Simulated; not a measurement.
Reaction (hydrogenolysis of a C–N bond): `CO[SiH2]CN` + H₂ → `CO[SiH2]C` + NH₃

Isolated molecules relaxed with PBE0-D4/def2-TZVP; ΔE leaves out vibrations. CCSD(T)/CBS adds triple-zeta CCSD(T) − MP2 to the extrapolated MP2 energy (def2 sets, frozen cores). This one scheme is used for every species. Each species was taken in one conformer, which may not be the lowest.

`CO[SiH2]CN`:

Z-matrix (Å, degrees):
```
C
O 1 1.411
H 1 1.094 2 111.4
H 1 1.091 2 108.1 3 120.1
H 1 1.097 2 111.1 3 -121.0
Si 2 1.640 1 123.7 3 61.4
C 6 1.877 2 113.1 1 -67.5
H 6 1.496 2 109.9 1 52.6
H 6 1.484 2 106.1 1 171.8
N 7 1.461 6 110.4 2 68.5
H 7 1.096 6 106.9 2 -49.7
H 7 1.103 6 109.2 2 -164.2
H 10 1.012 7 111.4 6 -179.2
H 10 1.012 7 110.7 6 62.0
```

H₂:

Z-matrix (Å, degrees):
```
H
H 1 0.746
```

`CO[SiH2]C`:

Cartesian coordinates in Å:
```
C 1.718 -0.052 0.808
O 0.644 0.854 0.760
Si -0.485 0.841 -0.437
C -1.536 -0.699 -0.412
H 2.406 0.269 1.593
H 2.267 -0.080 -0.141
H 1.379 -1.068 1.043
H 0.198 0.938 -1.762
H -1.313 2.050 -0.210
H -0.936 -1.597 -0.584
H -2.291 -0.649 -1.202
H -2.051 -0.808 0.544
```

NH₃:

Z-matrix (Å, degrees):
```
N
H 1 1.013
H 1 1.013 2 107.1
H 1 1.013 2 107.1 3 -114.5
```

```json
{"species": "`CO[SiH2]CN`", "CCSD/CBS(def2) energy (Eh)": "-500.46208"}
{"species": "H₂", "CCSD/CBS(def2) energy (Eh)": "-1.17544"}
{"species": "`CO[SiH2]C`", "CCSD/CBS(def2) energy (Eh)": "-445.18196"}
{"species": "NH₃", "CCSD/CBS(def2) energy (Eh)": "-56.50119"}
```

Q: Work out ΔE.

A: ΔE = (-445.18196) + (-56.50119) − (-500.46208) − (-1.17544) = -0.04563 Eh = -28.6 kcal/mol. CCSD(T)/CBS gives -27.8 kcal/mol.

Largest T1 diagnostic among the species: 0.010.

From PBE to PBE0 (25 % exact exchange), in def2-TZVPP and without D4, ΔE moves by −1.0 kcal/mol. The D4 term adds +2.1 kcal/mol with B3LYP and +1.2 kcal/mol with PBE0; it sums over pairs of atoms, weighted by their polarisabilities, and B3LYP, whose exchange is more repulsive, gets the larger term. In def2-TZVPP, CCSD(T) changes the Hartree–Fock value by +3.5 kcal/mol (the triples alone add +0.9 kcal/mol) and MP2 changes it by +3.5 kcal/mol.

B3LYP here is the variant with VWN-RPA as its local correlation; programs differ in this.

Wall-clock times of runs on species here (2 to 14 atoms): PBE0-D4/def2-TZVPP single point (4 runs), 0.05 to 4.4 s each; PBE0-D4/def2-TZVP vibrational analysis (3 runs), 0.15 s to 1.8 min each; PBE0-D4/def2-TZVP relaxation (4 runs), 0.15 to 52 s each; CCSD(T)/def2-TZVPP single point (4 runs), 0.1 s to 6.1 min each. They ran on 2 to 4 threads of various AMD EPYC and Arm Neoverse processors (where recorded). Some hosts were shared with other jobs. The program was a development build.
